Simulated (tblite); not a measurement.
Parent: `[CH3:1][C@@H:2]1[SiH2:3][CH2:4][Si@H:5]1[CH2:6][Cl:7]` with C4–Si5–C6–Cl7 -74°, C4H11ClSi2.

Computed geometry: GFN2-xTB, gas phase. One conformer each, not checked by frequencies here.

```json
{"coordinate of the parent": "C1–C2", "value": "1.524 Å"}
{"coordinate of the parent": "C2–Si3", "value": "1.929 Å"}
{"coordinate of the parent": "Si3–C4", "value": "1.920 Å"}
{"coordinate of the parent": "C4–Si5", "value": "1.915 Å"}
{"coordinate of the parent": "Si5–C6", "value": "1.910 Å"}
{"coordinate of the parent": "C6–Cl7", "value": "1.783 Å"}
{"coordinate of the parent": "C2–Si5", "value": "1.926 Å"}
{"coordinate of the parent": "C1–C2–Si3", "value": "116.4°"}
{"coordinate of the parent": "C1–C2–Si5", "value": "116.4°"}
{"coordinate of the parent": "Si3–C2–Si5", "value": "91.6°"}
{"coordinate of the parent": "C2–Si3–C4", "value": "87.9°"}
{"coordinate of the parent": "Si3–C4–Si5", "value": "92.2°"}
{"coordinate of the parent": "C4–Si5–C6", "value": "113.2°"}
{"coordinate of the parent": "C2–Si5–C4", "value": "88.2°"}
{"coordinate of the parent": "C2–Si5–C6", "value": "113.3°"}
{"coordinate of the parent": "Si5–C6–Cl7", "value": "108.3°"}
```

Problem. How does the shared frame change in `[CH3:1][C@@H:2]1[SiH2:3][CH2:4][Si@H:5]1[SiH2:6][Cl:7]` with C4–Si5–Si6–Cl7 -93°, C1–C2–Si3–C4 -128°, C2–Si3–C4–Si5 6°, Si3–C4–Si5–Si6 -122°, C1–C2–Si5–C4 128°, C3H11ClSi3? Atoms pair as C1 = C1, C2 = C2, Si3 = Si3, C4 = C4, Si5 = Si5 (parent first).

Solution. 
| parent | relative | value in the relative | change |
| --- | --- | --- | --- |
| C1–C2 | C1–C2 | 1.522 Å | -0.002 |
| C2–Si3 | C2–Si3 | 1.923 Å | -0.006 |
| Si3–C4 | Si3–C4 | 1.917 Å | -0.003 |
| C4–Si5 | C4–Si5 | 1.926 Å | +0.011 |
| C2–Si5 | C2–Si5 | 1.935 Å | +0.009 |
| C1–C2–Si3 | C1–C2–Si3 | 117.2° | +0.8 |
| C1–C2–Si5 | C1–C2–Si5 | 117.3° | +0.9 |
| Si3–C2–Si5 | Si3–C2–Si5 | 92.1° | +0.5 |
| C2–Si3–C4 | C2–Si3–C4 | 87.7° | -0.2 |
| Si3–C4–Si5 | Si3–C4–Si5 | 92.5° | +0.3 |
| C2–Si5–C4 | C2–Si5–C4 | 87.1° | -1.1 |

Of the parent's bonds, C4–Si5 changes most (+0.011 Å). Bonds of the relative outside the shared frame: Si5–Si6 2.309, Si6–Cl7 2.028 Å. Point group C1 → C1.

Problem. How does the shared frame change in `[CH3:1][C@@H:2]1[SiH2:3][C@@H:4]([C:5]#[N:6])[Si@@H:7]1[CH2:8][Cl:9]` with C4–Si7–C8–Cl9 -41°, C1–C2–Si3–C4 -135°, C2–Si3–C4–C5 -106°, Si3–C4–Si7–C8 103°, C1–C2–Si7–C4 135°, C5H10ClNSi2? Atoms pair as C1 = C1, C2 = C2, Si3 = Si3, C4 = C4, Si5 = Si7, C6 = C8, Cl7 = Cl9 (parent first).

Solution. 
| parent | relative | value in the relative | change |
| --- | --- | --- | --- |
| C1–C2 | C1–C2 | 1.524 Å | 0.000 |
| C2–Si3 | C2–Si3 | 1.931 Å | +0.002 |
| Si3–C4 | Si3–C4 | 1.947 Å | +0.027 |
| C4–Si5 | C4–Si7 | 1.931 Å | +0.016 |
| Si5–C6 | Si7–C8 | 1.913 Å | +0.003 |
| C6–Cl7 | C8–Cl9 | 1.784 Å | +0.001 |
| C2–Si5 | C2–Si7 | 1.924 Å | -0.002 |
| C1–C2–Si3 | C1–C2–Si3 | 118.5° | +2.1 |
| C1–C2–Si5 | C1–C2–Si7 | 119.2° | +2.8 |
| Si3–C2–Si5 | Si3–C2–Si7 | 92.2° | +0.6 |
| C2–Si3–C4 | C2–Si3–C4 | 86.9° | -1.0 |
| Si3–C4–Si5 | Si3–C4–Si7 | 91.5° | -0.7 |
| C4–Si5–C6 | C4–Si7–C8 | 109.6° | -3.6 |
| C2–Si5–C4 | C2–Si7–C4 | 87.6° | -0.6 |
| C2–Si5–C6 | C2–Si7–C8 | 112.6° | -0.7 |
| Si5–C6–Cl7 | Si7–C8–Cl9 | 109.6° | +1.3 |

Of the parent's bonds, Si3–C4 changes most (+0.027 Å). Bonds of the relative outside the shared frame: C4–C5 1.412, C5≡N6 1.148 Å. Point group C1 → C1.

Run times: 3 timed runs behind this (GFN2-xTB geometry optimisation; inputs of 18 to 19 atoms) needed 2 to 2.3 s of wall time each, on one thread of Arm Neoverse N1. The hosts were shared, so the times are rough.
